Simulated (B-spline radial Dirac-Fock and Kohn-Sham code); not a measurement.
**Form factor and incoherent scattering function of Nb²¹⁺**

System: niobium as Nb²¹⁺ in the configuration [Ar] 3d2.

Input file task.json (cfg lists n, l and occupation; rrms is the nuclear radius in fm):

```json
{"items": [{
  "Z": 41,
  "q": 21,
  "cfg": [[1, 0, 2], [2, 0, 2], [2, 1, 6], [3, 0, 2], [3, 1, 6], [3, 2, 2]],
  "A": 93,
  "rrms": 4.324,
  "do": ["scatter"],
  "s": [0.0, 0.05, 0.07, 0.08, 0.1, 0.13, 0.16, 0.2, 0.24, 0.3, 0.37, 0.46, 0.57, 0.7, 0.87, 1.08, 1.34, 1.65, 2.05, 2.53, 3.13, 3.88, 4.8],
  "pz": [0, 0.1, 0.14, 0.19, 0.26, 0.36, 0.49, 0.67, 0.93, 1.3, 1.7, 2.4, 3.3, 4.5, 6.2, 8.6, 12.0, 16.0, 22.0, 31.0, 42.0],
  "hv_scatter": [2000, 5000, 10000, 17479.3, 30000, 50000, 200000, 500000]
}]}
```

Run with: `python xray_run.py task.json out`

Method: Dirac-Fock densities. Computed with a radial B-spline solver. f₀ is the Fourier transform of the spherical electron density, S the Waller-Hartree incoherent function, and s = sin θ/λ.

```
s (Å⁻¹)      f₀       S
      0  20.000   0.000
   0.05  19.964   0.037
   0.07  19.929   0.073
   0.08  19.907   0.095
    0.1  19.855   0.148
   0.13  19.756   0.248
   0.16  19.631   0.373
    0.2  19.429   0.576
   0.24  19.185   0.818
    0.3  18.750   1.245
   0.37  18.147   1.826
   0.46  17.249   2.669
   0.57  16.020   3.784
    0.7  14.482   5.125
   0.87  12.504   6.786
   1.08  10.359   8.568
   1.34   8.363  10.332
   1.65   6.858  11.914
   2.05   5.748  13.407
   2.53   4.820  14.756
   3.13   3.758  16.037
   3.88   2.658  17.138
    4.8   1.827  17.958
```

f₀ starts at the number of electrons, 20, and has fallen to half at s ≈ 1.13 Å⁻¹. The sum of ⟨r²⟩ over the electrons is 1.982 bohr².
